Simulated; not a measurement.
Series NiX2L2 tetrahedral: PBE-D4/def2-TZVP single points on relaxed structures, gas phase. Core potentials for I, no spin–orbit coupling. HOMO and LUMO are taken over both spins. Binding counts from free atoms in the multiplicity of their measured ground term, without zero-point energy. Singlets are spin-restricted. The spins of the ions were chosen, not always searched. Names give formal oxidation states. A dash marks a value that wasn't run or was left out as unsound. The structures are stationary points that may keep the symmetry of their start. Remarks come from the PBE and PBE0 runs and from stability tests at other levels; not every state was tested.

**Question.** Estimate the order by binding per atom (eV), lowest first.
A. NiI2(H2O)2 (NiI2O2H4) (triplet)
B. NiBr2(PH3)2 (NiP2H6Br2) (singlet)
C. NiI2(THF)2 (C8H16I2NiO2) (triplet; oxidised ion quartet)

**Answer.** B (2.77), A (3.08), C (4.13).

In full:

```
                 species  atoms                          state            geometry  HOMO (eV)  LUMO (eV)  gap (eV)  vertical IE (eV)  binding per atom (eV)  lowest of the spins relaxed  point group (within 0.1 Å)                                  remarks
   NiI2(H2O)2 (NiI2O2H4)      9                        triplet     PBE-D4/def2-SVP      -5.71      -5.00      0.70                 –                   3.08                            –                         C2v        restricted SCF unstable (singlet)
 NiBr2(PH3)2 (NiP2H6Br2)     11                        singlet     PBE-D4/def2-SVP      -5.15      -3.66      1.49              7.93                   2.77  singlet, of singlet/triplet                           –                                        –
NiI2(THF)2 (C8H16I2NiO2)     29  triplet; oxidised ion quartet  r2SCAN-D4/def2-SVP      -4.86      -4.21      0.65              7.19                   4.13  triplet, of singlet/triplet                           –  restricted SCF unstable in HF (singlet)
```

The gap (eV) runs from 0.65 (NiI2(THF)2) to 1.49 (NiBr2(PH3)2).

Run times: 14 of the runs behind this (inputs of 9 to 29 atoms) took 2.7 to 97 s of wall time each (median 17 s), on 2 to 4 threads of AMD EPYC 7R13 or Intel Xeon Platinum 8488C, plus one NVIDIA H100 GPU for 6 of the runs. Of these: PBE-D4/def2-TZVP single point (8 runs, 9 to 29 atoms), 2.7 to 73 s each on 2 to 4 threads, plus one NVIDIA H100 GPU for 4 of the runs; PBE-D4/def2-SVP relaxation (2 runs, 9 to 11 atoms), 6.5 to 30 s each on 4 threads; r2SCAN-D4/def2-SVP relaxation (29 atoms), 97 s on one NVIDIA H100 GPU, with 2 threads. Each time covers all that its run computed. The hosts and some GPUs were shared with other jobs. The program was a development build.
